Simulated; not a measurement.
# Two structures, one formula

The two ends of one reaction step of C5H14FSi, doublet (PBE0-D4/def2-TZVP).

A:

```tsv
atom	x (Å)	y (Å)	z (Å)
H1	-0.7778	2.1971	1.0217
C2	-1.6867	-0.2164	0.3065
Si3	-0.0790	-0.8913	-0.3238
C4	1.1712	-0.9103	1.0706
C5	0.5282	0.1786	-1.7362
C6	-0.3472	-2.6460	-0.9436
C7	-0.1066	3.0426	1.1922
F8	1.1634	2.6940	0.7801
H9	-2.4092	0.2861	-0.3321
H10	-2.0246	-0.3505	1.3312
H11	0.8002	-1.4794	1.9274
H12	1.3991	0.1049	1.4039
H13	2.1069	-1.3728	0.7443
H14	1.4372	-0.2414	-2.1756
H15	0.7610	1.1880	-1.3888
H16	-0.2215	0.2510	-2.5288
H17	-1.0790	-2.6716	-1.7548
H18	-0.7094	-3.2971	-0.1441
H19	0.5903	-3.0649	-1.3214
H20	-0.4394	3.9087	0.6161
H21	-0.0771	3.2906	2.2554
```

B:

H1  (-1.402, 1.017, 0.719)
C2  (-1.603, 0.000, 0.371)
Si3  (-0.043, -0.801, -0.297)
C4  (1.252, -0.879, 1.056)
C5  (0.612, 0.205, -1.738)
C6  (-0.442, -2.540, -0.881)
C7  (0.053, 3.377, 1.284)
F8  (1.157, 2.794, 0.821)
H9  (-2.378, 0.056, -0.398)
H10  (-2.009, -0.568, 1.212)
H11  (0.892, -1.450, 1.916)
H12  (1.513, 0.125, 1.403)
H13  (2.168, -1.357, 0.699)
H14  (1.512, -0.250, -2.159)
H15  (0.868, 1.219, -1.419)
H16  (-0.129, 0.279, -2.538)
H17  (-1.197, -2.529, -1.672)
H18  (-0.828, -3.153, -0.062)
H19  (0.448, -3.037, -1.277)
H20  (-0.421, 4.069, 0.601)
H21  (-0.023, 3.423, 2.362)
(Å)

Computed with an electronic-structure code (basis: def2-TZVPP); correlated methods freeze the cores; orbitals are unrestricted. B3LYP uses VWN-RPA correlation.

Problem. Which structure is lower at CCSD(T), and by how much? (Judge from chemistry; the value comes from the calculation.)

Solution. The calculation gives: A, by 4.3 kJ/mol (electronic energy, against the other); a gap this small isn't resolved in one triple-zeta basis. By their contacts, A is a complex of C₄H₁₁Si ([CH2][Si]([CH3])([CH3])[CH3]) + CH₃F ([CH3][F]) and B is a complex of C₄H₁₂Si (C[Si](C)(C)C) + CH₂F ([CH2][F]).

Problem. Do the other methods give the same order? (Judge from chemistry; the calculation decides.)

Solution. By the calculation: Not all: SPW92, PBE-D4 give the other order.

| method | E(B) − E(A) (kJ/mol) |
| --- | --- |
| SPW92 | -6.6 |
| PBE-D4 | -1.6 |
| BLYP-D4 | 2.6 |
| r2SCAN-D4 | 0.8 |
| B97M-V | 5.0 |
| PBE0-D4 | 0.3 |
| B3LYP-D4 | 3.6 |
| r2SCAN0-D4 | 1.2 |
| BHLYP-D4 | 6.6 |
| CAM-B3LYP-D4 | 1.7 |
| wB97X-V | 0.9 |
| wB97M-V | 1.1 |
| B2PLYP | 2.0 |
| PBE-QIDH | 0.7 |
| RPA on PBE | 4.5 |
| HF | 11.0 |
| MP2 | 1.0 |
| CCSD | 6.0 |
| CCSD(T) | 4.3 |

No T1 diagnostic of these runs exceeds 0.012. ⟨S²⟩ of the unrestricted Hartree–Fock references: 0.76 (a pure state has 0.75).

Labels in which every atom is bracketed show which atoms are joined, not bond orders.

For scale, one of the runs: CCSD(T)/def2-TZVPP, 424 basis functions, launched by `dft run in.yaml --threads 4 --pin off --events-out ev --progress --plain --max-ram 46080MiB --backend cuda --devices 0, --max-vram 37GiB`. The run took 2.8 min on 4 CPU threads of an AMD EPYC 7R13 and a share of one NVIDIA H100 (shared host), with 1.9 GiB of host memory at its peak.
